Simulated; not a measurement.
The table gives one normalised radial function P(r) = r R(r) of Cm23+ in [Xe] 4f14 5d5 (r in bohr). Method: non-relativistic Kohn-Sham, PBE, spin-polarised, spherical densities, point nucleus; open shells are filled with parallel spins first (spin-orbit coupling, left out, can overturn this in heavy ions); relativity is left out, which matters for an element this heavy; computed with a radial shooting solver on a logarithmic mesh with Libxc functionals.

r,P
0.001208,0.0034
0.001384,0.0044
0.001598,0.0058
0.001831,0.0076
0.002114,0.0099
0.002422,0.0129
0.002797,0.0168
0.003205,0.0217
0.003672,0.0278
0.00424,0.0361
0.004858,0.0459
0.00561,0.0591
0.006428,0.0744
0.007423,0.0945
0.008505,0.1175
0.009822,0.1467
0.01125,0.1790
0.013,0.2184
0.01489,0.2598
0.0172,0.3067
0.0197,0.3517
0.02257,0.3939
0.02607,0.4301
0.02986,0.4496
0.03449,0.4463
0.03951,0.4120
0.04563,0.3347
0.05228,0.2188
0.06038,0.0526
0.06917,-0.1345
0.07989,-0.3408
0.09153,-0.5098
0.1049,-0.6144
0.1211,-0.6127
0.1387,-0.4787
0.1602,-0.1987
0.1836,0.1557
0.212,0.5408
0.2429,0.8109
0.2805,0.8928
0.3214,0.7212
0.3712,0.2900
0.4252,-0.2656
0.4911,-0.8619
0.5626,-1.2890
0.6446,-1.4855
0.7444,-1.4180
0.8529,-1.1551
0.985,-0.7875
1.128,-0.4668
1.303,-0.2234
1.493,-0.0919
1.724,-0.0284
1.976,-0.0073
2.282,-0.0013
2.614,-0.0002
3.019,0.0000
3.459,0.0000

Which n and l does it have? It may be an empty orbital.

Answer. n = 5, l = 1: the number of nodes gives n - l - 1 = 3, the rise at small r (about r^(l+1)) gives l, and the extent must fit the shell. The curve is that of 5p up; the table hardly tells the two spins apart. 5p up: eigenvalue -714.24 eV, 3 radial nodes at r = 0.0628, 0.173, 0.399 bohr, <r> = 0.685 bohr, 90 % of the charge inside 0.958 bohr.

The calculation behind this took 0.24 s (wall time) on one thread (processor not recorded).
